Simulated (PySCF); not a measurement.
Calibrating a computed gas-phase basicity (−ΔG)

Level of theory: ωB97X-D3(BJ)/def2-TZVP single points in PySCF, grid level 2; every species was optimised with PBE0-D3(BJ)/def2-SVP. Thermal corrections: GFN2-xTB frequencies, unscaled, ideal gas at 298.15 K and 1 bar, quasi-RRHO entropy. These were taken at the GFN2-xTB minima.

| molecule | computed / kJ/mol | measured / kJ/mol |
| --- | --- | --- |
| `COC(=O)OC` (C3H6O3) | 788 | 799 |
| 1-phenylaziridine, `c1ccc(N2CC2)cc1` (C8H9N) | 860 | 896 |
| trimethyl phosphate, `COP(=O)(OC)OC` (C3H9O4P) | 882 | 861 |
| 4-aminobenzaldehyde, `Nc1ccc(C=O)cc1` (C7H7NO) | 890 | 879 |
| 3-(methylthio)aniline, `CSc1cccc(N)c1` (C7H9NS) | 906 | ? |
| `COc1ccccn1` (C6H7NO) | 908 | 903 |
| `CP(C)(C)=O` (C3H9OP) | 916 | 880 |

Q: Fit a straight line to the complete rows and predict the measured value of 3-(methylthio)aniline, `CSc1cccc(N)c1` (C7H9NS).

A: measured = 276.1 + 0.6791·computed (6 points, rms 19 kJ/mol, correlation 0.841). At 906 this gives 891 kJ/mol; the measured value is 870 kJ/mol, so the fit is off by 21. One far point carries much of this line.

Measured values: NIST Chemistry WebBook, evaluated or the median of agreeing entries.

1-phenylaziridine, 3-(methylthio)aniline, trimethylphosphine oxide: the gap is larger than usual, and may come from another state, site, conformer or species, from the functional or basis, or from an outlying measurement.

(3-(methylthio)aniline) Hardware: 1 thread of Arm Neoverse V2, shared with other jobs. Command: `OMP_NUM_THREADS=1 python redox_run.py task.json out`. Structures, frequencies and single points: 20 min.
